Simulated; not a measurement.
Lr III, 101 electrons, occupied as [Rn] 5f14 7s1. All-electron calculation, scalar-relativistic Kohn-Sham, LDA (Slater exchange, Perdew-Wang correlation), spin-polarised, spherical densities, finite nucleus; open shells are filled with parallel spins first (spin-orbit coupling, left out, can overturn this in heavy ions); Fermi nuclear charge, rms radius 5.95 fm (estimated from 0.836 A^(1/3) + 0.57 fm). Program: a radial shooting solver on a logarithmic mesh with Libxc functionals.

Unscreened Slater integrals over Kohn-Sham orbitals (cm^-1). They are taken over the spin-up orbitals. Empty in this configuration: 6d.

\begin{tabular}{lr}
integral & value \\ \hline
F0(7s,7s) & 66793 \\
F0(7s,5f) & 84271 \\
G3(7s,5f) & 4618.9 \\
F0(7s,6p) & 80656 \\
G1(7s,6p) & 9741.4 \\
F0(7s,6s) & 82990 \\
G0(7s,6s) & 3505.8 \\
F0(7s,6d) & 72423 \\
G2(7s,6d) & 29861 \\
F0(5f,5f) & 202660 \\
F2(5f,5f) & 100160 \\
F4(5f,5f) & 65428 \\
F6(5f,5f) & 48078 \\
F0(5f,6p) & 152100 \\
F2(5f,6p) & 63995 \\
G2(5f,6p) & 39004 \\
G4(5f,6p) & 29063 \\
F0(5f,6s) & 180400 \\
G3(5f,6s) & 53673 \\
F0(5f,6d) & 103560 \\
F2(5f,6d) & 29429 \\
F4(5f,6d) & 14666 \\
G1(5f,6d) & 14345 \\
G3(5f,6d) & 10987 \\
G5(5f,6d) & 8329.4 \\
F0(6p,6p) & 131960 \\
F2(6p,6p) & 71971 \\
F0(6p,6s) & 146050 \\
G1(6p,6s) & 87323 \\
F0(6p,6d) & 97682 \\
F2(6p,6d) & 44472 \\
G1(6p,6d) & 47462 \\
G3(6p,6d) & 29516 \\
F0(6s,6s) & 168340 \\
F0(6s,6d) & 102000 \\
G2(6s,6d) & 20528 \\
F0(6d,6d) & 82181 \\
F2(6d,6d) & 43241 \\
F4(6d,6d) & 28518 \\
\end{tabular}

The run behind this took 0.48 s of wall time on one thread (processor not recorded).
